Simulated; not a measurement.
The aim was a calculation of P, charge +1, triplet with MP2/cc-pVTZ.

The program was given this input:
Input:
```yaml
crystal:
  periodic: [false, false, false]
  atoms:
    - {symbol: P, position: [0.00000000, 0.00000000, 0.00000000]}
basis:
  gaussian:
    orbitals: cc-pVTZ
total_charge: 1
magnetization: {spin_polarized: true, initial_magnetization: 2}
correlation: {method: mp2}
```

What the program printed (banner, timings and long lists left out):

```
Error: invalid value for `crystal.atoms`: an atom of a molecule in open space has symbol and position_ang alone
```

Find the mistake and give the fix.

position was typed without its unit. The program stops before any SCF cycle: `Error: invalid value for 'crystal.atoms': an atom of a molecule in open space has symbol and position_ang alone`. Mend: position_ang.
Input:
```diff
   atoms:
-    - {symbol: P, position: [0.00000000, 0.00000000, 0.00000000]}
+    - {symbol: P, position_ang: [0.00000000, 0.00000000, 0.00000000]}
 basis:
```
The mended run converges to -340.41435 Eh.
